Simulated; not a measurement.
`C[O][GeH2][C]#N` + CH₄ → `[CH3][GeH2][C]#N` + CH₃OH at 600 K and 1 bar (formal exchange of groups at a Ge–O bond).

Gas-phase electronic energies from the program, PBE0-D4/def2-TZVP geometries. CCSD(T)/CBS is the MP2 limit (def2-TZVPP, def2-QZVPP) plus CCSD(T) − MP2 in def2-TZVPP, frozen cores. This one scheme is used for every species. For Ge outer-core shells are correlated without core-valence functions, which leaves a few kJ/mol of doubt a bond. Scalar relativity is left out up to krypton. Each species was taken in one conformer, which may not be the lowest.

```json
{"species": "`C[O][GeH2][C]#N`", "CCSD(T)/CBS energy (Eh)": "-2285.08390", "H − E (kJ/mol)": "234.2", "S (J/(mol·K))": "449.2"}
{"species": "CH₄", "CCSD(T)/CBS energy (Eh)": "-40.46206", "H − E (kJ/mol)": "140.4", "S (J/(mol·K))": "215.7"}
{"species": "`[CH3][GeH2][C]#N`", "CCSD(T)/CBS energy (Eh)": "-2209.91781", "H − E (kJ/mol)": "213.1", "S (J/(mol·K))": "406.1"}
{"species": "CH₃OH", "CCSD(T)/CBS energy (Eh)": "-115.61712", "H − E (kJ/mol)": "163.6", "S (J/(mol·K))": "277.3"}
```

H − E and S are ideal-gas, rigid-rotor, harmonic terms from PBE0-D4/def2-TZVP, for one conformer and one mirror image of each species. 1 Eh = 2625.50 kJ/mol, R = 8.31446 J/(mol·K).

Task: By hand: ΔE, ΔH, ΔS and ΔG.

Result: ΔE = (-2209.91781) + (-115.61712) − (-2285.08390) − (-40.46206) = 0.01103 Eh = 29.0 kJ/mol. Δ(H − E) = 213.1 + 163.6 − 234.2 − 140.4 = 2.1, so ΔH = 31.1 kJ/mol. ΔS = 406.1 + 277.3 − 449.2 − 215.7 = 18.5 J/(mol·K). ΔG = 31.1 − 600 × (18.5)/1000 = 20.0 kJ/mol.

Task: By hand: the equilibrium constant, and the temperature at which ΔG would vanish if ΔH and ΔS stayed fixed.

Result: log₁₀ K = −ΔG/(RT ln 10) = -1.7. ΔG = 0 at ΔH/ΔS = 1681 K, though so small a ΔS makes that figure unsure.

TΔS isn't small against ΔH here. A doubt of 5 kJ/mol in ΔE shifts log₁₀ K by 0.4 here. Other conformers and mirror images would add mixing entropy, several J/(mol·K) or more a flexible species. Modes under 60 cm⁻¹, often nearly free rotors, make the harmonic entropy too high. These are equilibria of isolated gas molecules and say nothing of rates. Largest T1 diagnostic: 0.013 (customary marks: 0.02 for closed shells, 0.045 for open ones).

Wall-clock times of runs on species here (5 to 10 atoms): PBE0-D4/def2-TZVPP single point (4 runs), 0.25 to 4.7 s each on 2 to 4 threads; PBE0-D4/def2-TZVP relaxation (4 runs), 0.85 to 23 s each on 2 to 4 threads; MP2/def2-QZVPP single point (2 runs), 19 to 48 s each on 2 to 4 threads; CCSD(T)/def2-QZVPP single point (2 runs), 4.8 to 87 s each on 2 threads; CCSD(T)/def2-TZVPP single point (4 runs), 0.55 s to 1.9 min each on 2 to 4 threads; PBE0-D4/def2-TZVP vibrational analysis (4 runs), 1.7 s to 4.5 min each on 2 to 4 threads. The processor wasn't recorded. The program was a development build.
